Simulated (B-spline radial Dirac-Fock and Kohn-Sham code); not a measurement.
## Am⁴⁺ 4d3/2: cross section and angular parameters

System: americium as Am⁴⁺, configuration 1s2 2s2 2p6 3s2 3p6 3d10 4s2 4p6 4d10 4f14 5s2 5p6 5d10 5f5 6s2 6p6; threshold 927.1 eV (orbital energy of the model). The computed values come from a radial atomic solver: Dirac-Hartree-Slater photoionisation with a Latter tail; cross sections with all multipoles, angular parameters from the dipole term and its interference with E2.

```
hν (eV)  σ (kb)       β       γ      δ
   1000     206  -0.335   0.026  0.027
   1030     206  -0.348  -0.062  0.122
   1160     196  -0.123  -0.041  0.213
   1220     191   0.002   0.034  0.193
 1253.6     187   0.068   0.072  0.178
   1320       ?       ?       ?      ?
   1690     138   0.639   0.171  0.047
   2000     109   0.857   0.085  0.017
   2150    96.9   0.933   0.044  0.012
   3830    32.1   1.306  -0.027  0.032
   3950    30.0   1.317  -0.014  0.034
   6530    8.92   1.416   0.420  0.075
   6600    8.68   1.417   0.433  0.076
   7370    6.50   1.421   0.578  0.086
 8047.8    5.12   1.421   0.704  0.094
   9140    3.60   1.414   0.899  0.106
  10100    2.71   1.405   1.061  0.117
  15000   0.834   1.334   1.762  0.167
```

Task: Give the values at 1320 eV.

Result: σ = 180 kb, β = 0.186, γ = 0.130, δ = 0.150.
